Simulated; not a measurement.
The same ligand exchange along the group C, Si, Ge.

Gas-phase electronic energies from the program, PBE0-D4/def2-TZVP geometries. CCSD(T)/CBS adds triple-zeta CCSD(T) − MP2 to the extrapolated MP2 energy (def2 sets, frozen cores). This one scheme is used for every species. Functionals use def2-TZVPP. For Ge outer-core shells are correlated without core-valence functions, which leaves a few kJ/mol of doubt a bond. Scalar relativity is left out up to krypton. Each species was taken in one conformer, which may not be the lowest.

```csv
reaction,HF/CBS(def2) (kcal/mol),RPA@PBE/def2-TZVPP (kcal/mol),r2SCAN-D4 (kcal/mol)
`COBF` + NH₃ → `NBF` + CH₃OH,5.3,5.4,4.9
`FBO[SiH3]` + NH₃ → `NBF` + `O[SiH3]`,5.9,4.7,3.7
`FB[O][GeH3]` + NH₃ → `NBF` + `[OH][GeH3]`,6.7,6.5,5.2
```

Task: Give the CCSD(T)/CBS values in the same order. (Best estimate.)

Result: The calculation gave: 5.1, 4.5, 5.9 kcal/mol.

Largest T1 diagnostic: 0.013, for `FB[O][GeH3]`.

Wall times of runs on species here: PBE0-D4/def2-TZVP vibrational analysis (8 runs), 7.5 s to 2.2 min each. They ran on 2 to 4 threads of various AMD EPYC, Arm Neoverse and Intel Xeon processors (where recorded). Some shared hosts; development build.
